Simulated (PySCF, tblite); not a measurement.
C5H7F3O.
SMILES with atom numbers: `[CH2:1]=[CH:2][CH2:3][O:4][C:5]([F:6])([F:7])[CH2:8][F:9]` (hydrogens: H10, H11 on C1; H12 on C2; H13, H14 on C3; H15, H16 on C8)

Structure used (GFN2-xTB), in Å, numbered top down from 1:
```xyz
16
C5H7F3O angstrom
C      3.1501    0.4326   -0.2142
C      1.9223    0.6307   -0.6536
C      0.7812   -0.2952   -0.3849
O     -0.3631    0.5058   -0.0132
C     -1.4895   -0.1711    0.2363
F     -1.3161   -1.0972    1.2256
F     -1.8787   -0.9201   -0.8396
C     -2.5905    0.8226    0.6203
F     -3.7499    0.1742    0.9075
H      3.9510    1.1107   -0.4507
H      3.4072   -0.4215    0.3903
H      1.6665    1.4923   -1.2527
H      0.5313   -0.8624   -1.2914
H      1.0150   -0.9955    0.4233
H     -2.2739    1.3758    1.5087
H     -2.7703    1.4948   -0.2232
```

Method: B3LYP/def2-SVPD in PySCF (dipole) on a GFN2-xTB geometry, gas phase.

Take the most abundant isotopes and a rigid rotor. The values belong to one conformer with, in the numbering `[CH2:1]=[CH:2][CH2:3][O:4][C:5]([F:6])([F:7])[CH2:8][F:9]`, C1–C2–C3–O4 135°, C2–C3–O4–C5 179°, C3–O4–C5–F6 57°, O4–C5–C8–F9 -179°.

Problem. What are A, B and C (GHz)?

Solution. Ia = 119.61, Ib = 680.73, Ic = 694.04 u·Å²; 505379 MHz·u·Å²/I gives 4225, 742.4 and 728.2 MHz, that is A = 4.2254, B = 0.7424, C = 0.7282 GHz.

Problem. Classify the top.

Solution. A near-prolate asymmetric top: κ = (2 × 742.4 − 4225 − 728.2)/(4225 − 728.2) = -0.99.

Problem. Is it planar, by Δ = Ic − Ia − Ib?

Solution. Not planar: Δ = Ic − Ia − Ib = -106.30 u·Å². For a rigid frame Δ = −2 Σ m c², so Σ m c² = 53.15 u·Å² lies off the ab plane: 5.75 from hydrogen and 47.40 from heavier atoms. The atom farthest from that plane is 1.13 Å away.

Problem. Where do the levels up to J = 4 lie, in K?

Solution. Above 0(0,0), as E/k:
J = 1: 1(0,1) 0.071, 1(1,1) 0.238, 1(1,0) 0.238
J = 2: 2(0,2) 0.212, 2(1,2) 0.378, 2(1,1) 0.380, 2(2,1) 0.882, 2(2,0) 0.882
J = 3: 3(0,3) 0.423, 3(1,3) 0.589, 3(1,2) 0.593, 3(2,2) 1.093, 3(2,1) 1.093, 3(3,1) 1.931, 3(3,0) 1.931
J = 4: 4(0,4) 0.706, 4(1,4) 0.870, 4(1,3) 0.877, 4(2,3) 1.376, 4(2,2) 1.376, 4(3,2) 2.213, 4(3,1) 2.213, 4(4,1) 3.386, 4(4,0) 3.386

Problem. Predict some low-J microwave lines.

Solution. The dipole components are |μa| = 2.70 D, |μb| = 1.38 D, |μc| = 0.28 D. Intensities carry the squares of the components, which stand as 1.00 : 0.26 : 0.01 (a : b : c). Some lines, for components of 0.1 D or more:

```
type  branch         J(Ka,Kc)    MHz  lower level (cm⁻¹)
   b       R  4(0,4) ← 3(1,3)   2434               0.409
   a       R  2(0,2) ← 1(0,1)   2941               0.049
   c       Q  4(1,4) ← 4(0,4)   3419               0.491
   a       R  3(2,1) ← 2(2,0)   4412               0.613
   a       R  5(4,2) ← 4(4,1)   7353               2.353
   c       Q  3(2,2) ← 3(1,2)  10428               0.412
   b       Q  5(2,4) ← 5(1,5)  10577               0.849
   c       R  2(2,1) ← 1(1,1)  13419               0.165
   c       R  3(3,1) ← 2(2,1)  21862               0.613
   b       Q  4(4,1) ← 4(3,2)  24431               1.538
   c       R  5(3,3) ← 4(2,3)  24804               0.956
   b       Q  5(5,1) ← 5(4,2)  31411               2.598
```

Its GFN2-xTB frequencies are all real (lowest 36 cm⁻¹). These are rigid-rotor constants of the computed structure; measured ground-state constants (B0) also hold zero-point vibration.

Wall times with 16 atoms in the input: TDDFT B3LYP/def2-SVPD in PySCF, 1.9 min, on one thread of Arm Neoverse N1. The hosts were shared with other jobs.
